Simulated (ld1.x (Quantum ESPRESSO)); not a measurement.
PBE TM dataset for platinum, scalar-relativistic all-electron reference.

```json
{"Element": "Pt", "Generator": "ld1.x (Quantum ESPRESSO) 7.5", "Type": "norm-conserving Troullier–Martins (Kleinman–Bylander form)", "Functional": "PBE", "Relativity": "scalar-relativistic", "Frozen core": "[Xe] 4f14", "Valence charge": "10", "Reference configuration": "5d9 6s1 6p0", "Partial waves": "6p (bound, empty): rc 2.95 bohr; 5d (bound): rc 0.60 bohr; 5f channel at 0.5 Ry: rc 2.35 bohr; 6s (bound): rc 1.90 bohr", "Local potential": "the s channel", "Core correction": "a·sin(br)/r model core inside 0.55 bohr"}
```

All-electron outer shells of the reference configuration (PBE, scalar-relativistic, ld1.x):

```tsv
shell	level (eV)	outermost node (bohr)	outermost maximum (bohr)
4f	-70.08	–	0.38
5p	-56.02	0.53	0.98
5d	-6.14	0.57	1.26
6s	-5.66	1.14	2.38
6p	-0.84	1.36	3.69
```

Question: Is a potential produced?

Answer: No. ld1.x (Quantum ESPRESSO) 7.5 stopped with "run_pseudo: Errors in PS-KS equation": the pseudo-atom solver did not find the valence states with the expected number of nodes, which is the usual sign of a ghost state. Before that it printed "Warning: n=3, l=2 expected 0 nodes, found 2".

The calculation behind this lasted 1.4 s of wall time on one thread (processor not recorded).
